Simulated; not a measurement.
Excited configurations of neutral radon: one electron is placed in a higher orbital outside [Hg] 6p5. The ground configuration is [Rn]. Calculated with a radial shooting solver on a logarithmic mesh with Libxc functionals: scalar-relativistic Kohn-Sham, PBE, spin-unpolarised, spherical densities, finite nucleus; Fermi nuclear charge, rms radius 5.6915 fm. Excitation = E - E(ground); binding = E(ion) - E, where the ion is the core of charge +1; n* = 1/sqrt(2 binding) in atomic units, and the quantum defect is n - n*.

outer orbital  excitation (eV)  binding (eV)     n*  quantum defect  eigenvalue (eV)  <r> (bohr)
5f                      10.837         0.916  3.855           1.145           -0.431       17.14
6d                       9.693         2.060  2.570           3.430           -0.625       7.320
7s                       7.868         3.885  1.871           5.129           -2.102       5.708
7p                       9.381         2.372  2.395           4.605           -1.253       8.240
7d                      10.510         1.243  3.308           3.692           -0.666       14.75
7f                      11.290         0.463  5.421           1.579           -0.288       43.03

The Delta-SCF ionisation energy is 11.753 eV (NIST Atomic Spectra Database: 10.749 eV, measured). Self-interaction in the functional shifts the binding energies and quantum defects, so they are the method's values and not measured ones. Spin polarisation and multiplet splitting are left out, so open shells lie too high by an amount that depends on their filling. Spin-orbit splitting is averaged out at the scalar-relativistic level.

Beside tabulated values, note that spin-unpolarised runs miss the spin-polarisation part of the exchange energy of open shells, and scalar-relativistic runs lack spin-orbit coupling.

Time and hardware: 8 timed runs behind this took 0.15 to 0.31 s of wall time each (median 0.18 s), on one thread (processor not recorded).
